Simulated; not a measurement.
Task: The mean radii <r> (bohr) of the occupied orbitals of an atom or ion are listed with their occupations. Calculated with a radial shooting solver on a logarithmic mesh with Libxc functionals: Dirac Kohn-Sham, BLYP, spin-unpolarised, spherical densities, point nucleus.

| orbital | occ. | <r> |
|---|---|---|
| 1s1/2 | 2 | 0.01137 |
| 2s1/2 | 2 | 0.04633 |
| 2p1/2 | 2 | 0.03679 |
| 2p3/2 | 4 | 0.04827 |
| 3s1/2 | 1 | 0.1146 |

Name the element and its charge. Open shells, if any, fill j = l - 1/2 first.

Result: Z = 103, lawrencium, charge +92: Lr92+ in [Ne] 3s1. The 1s radius gives Z: for a bare nucleus <r> = (2 gamma + 1)/(2Z) with gamma = sqrt(1 - (Z/c)^2), 0.01126 bohr for Z = 103, and screening makes it slightly larger (0.01137 here). The occupations add up to 11, and the charge is Z minus that.

The run behind this took 0.04 s (wall time) on one thread (processor not recorded).
